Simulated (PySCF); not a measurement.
Choosing a molecule for a target property.

Species are written as SMILES; each is one conformer at its optimised geometry, gas phase, non-relativistic unless stated. Electronic properties by PySCF.

The conformers computed, where there is a choice (atom-mapped SMILES and torsion angles):
- `[NH2:1][C:2](=[O:3])[C@@H:4]1[CH:5]=[CH:6][C:7](=[O:8])[CH2:9]1`: N1–C2–C4–C5 -72°, H–N1–C2–O3 -1°, H–N1–C2–O3 179°
- `[CH3:1][C:2](=[C:3]=[CH:4][C:5]([F:6])([F:7])[F:8])[C:9]#[N:10]`: C3–C4–C5–F6 -114°
- `[F:1][C:2]([F:3])([F:4])[c:5]1[cH:6][cH:7][cH:8][cH:9][n:10]1`: F1–C2–C5–C6 -72°
- `[CH:1]#[C:2][C@@H:3]([N:4]=[CH2:5])[C:6]([F:7])=[C:8]([F:9])[F:10]`: C2–C3–N4–C5 9°, C2–C3–C6–F7 -60°
- `[NH2:1][PH2+:2][c:3]1[cH:4][cH:5][s:6][cH:7]1`: N1–P2–C3–C4 38°, H–N1–P2–C3 47°, H–N1–P2–C3 -170°
- `[CH3:1][S:2][C:3]1=[CH:4][CH:5]=[CH:6][CH2:7][CH+:8]1`: C1–S2–C3–C4 1°

Question: Wanted: electronic spatial extent ⟨r²⟩ about the centre of nuclear charge below 1500 bohr² (PBE0/def2-SVPD) and dipole moment above 6 D (PBE0/def2-SVPD), at GFN2-xTB geometries. Which candidate meets both?
A. `FC(C=C=C(C)C#N)(F)F`
B. `Cc1nccs1`
C. `FC(F)(F)c1ccccn1`
D. `C#C/C=C(/F)C#CC(F)(F)F`
E. `NC(=O)[C@@H]1C=CC(=O)C1`

Answer: E. Computed values:
| species | electronic spatial extent ⟨r²⟩ about the centre of nuclear charge | dipole moment |
| --- | --- | --- |
| Cc1nccs1 | 600 bohr² | 1.10 D |
| NC(=O)[C@@H]1C=CC(=O)C1 | 1211 bohr² | 6.60 D |
| FC(F)(F)c1ccccn1 | 1324 bohr² | 4.42 D |
| FC(C=C=C(C)C#N)(F)F | 1775 bohr² | 3.86 D |
| C#C/C=C(/F)C#CC(F)(F)F | 2202 bohr² | 2.61 D |

Question: Wanted: lowest triplet excitation (Tamm–Dancoff) between 3 eV and 3.8 eV (TDA PBE0/def2-SVPD) and lowest singlet excitation below 5.06 eV (TDDFT PBE0/def2-SVPD), at GFN2-xTB geometries. Which candidate meets both?
A. `CC(=C=CC(F)(F)F)C#N`
B. `C#C/C=C(/F)C#CC(F)(F)F`
C. `NC(=O)[C@@H]1C=CC(=O)C1`
D. `CSC1=CC=CC[CH+]1`
E. `N[PH2+]c1ccsc1`
F. `C#C[C@@H](N=C)C(F)=C(F)F`

Answer: C. Computed values:
```
                 species  lowest triplet excitation (Tamm–Dancoff)  lowest singlet excitation
        CSC1=CC=CC[CH+]1                                   0.81 eV                    1.71 eV
  C#C/C=C(/F)C#CC(F)(F)F                                   2.67 eV                    4.61 eV
 NC(=O)[C@@H]1C=CC(=O)C1                                   3.27 eV                    3.74 eV
          N[PH2+]c1ccsc1                                   3.71 eV                    5.12 eV
     CC(=C=CC(F)(F)F)C#N                                   3.89 eV                    5.39 eV
C#C[C@@H](N=C)C(F)=C(F)F                                   4.19 eV                    5.01 eV
```

Question: Wanted: HOMO energy between -11 eV and -8.3 eV (PBE0/def2-SVPD) and HOMO–LUMO gap above 6.5 eV (PBE0/def2-SVPD), at GFN2-xTB geometries. Which candidate meets both?
A. `FC(F)(F)C1=CC=CC=N1`
B. `C(=C/C#C)(/C#CC(F)(F)F)F`
C. `O=C(N)[C@H]1CC(C=C1)=O`
D. `C(F)(F)(F)C=C=C(C)C#N`
E. `CSC1=CC=CC[CH+]1`
F. `N[PH2+]c1ccsc1`
G. `c1nc(sc1)C`

Answer: D. Computed values:
```csv
species,HOMO energy,HOMO–LUMO gap
N[PH2+]c1ccsc1,-11.48 eV,5.94 eV
CSC1=CC=CC[CH+]1,-10.74 eV,2.46 eV
C(F)(F)(F)C=C=C(C)C#N,-8.54 eV,6.74 eV
FC(F)(F)C1=CC=CC=N1,-8.11 eV,6.61 eV
C(=C/C#C)(/C#CC(F)(F)F)F,-7.53 eV,5.02 eV
O=C(N)[C@H]1CC(C=C1)=O,-7.27 eV,5.62 eV
c1nc(sc1)C,-7.02 eV,6.29 eV
```

Question: Wanted: static isotropic polarisability above 86 au (PBE0/def2-SVPD) and smallest rotational constant below 1.5 GHz (GFN2-xTB), at GFN2-xTB geometries. Which candidate meets both?
A. `C(=O)([C@@H]1C=CC(C1)=O)N`
B. `C#C/C=C(/F)C#CC(F)(F)F`
C. `Cc1nccs1`
D. `C#C[C@@H](N=C)C(F)=C(F)F`

Answer: B. Computed values:
```csv
species,static isotropic polarisability,smallest rotational constant
Cc1nccs1,69.6 au,2.070 GHz
C#C[C@@H](N=C)C(F)=C(F)F,79.4 au,0.804 GHz
C(=O)([C@@H]1C=CC(C1)=O)N,81.4 au,0.945 GHz
C#C/C=C(/F)C#CC(F)(F)F,90.7 au,0.453 GHz
```

Cost: 8 timed runs behind this (TDDFT PBE0/def2-SVPD; inputs of 11 to 17 atoms) took 20 s to 1.9 min of wall time each (median 65 s), on one thread of various AMD EPYC, Arm Neoverse and Intel Xeon processors (where recorded). Some hosts were shared with other jobs, which can slow a run.
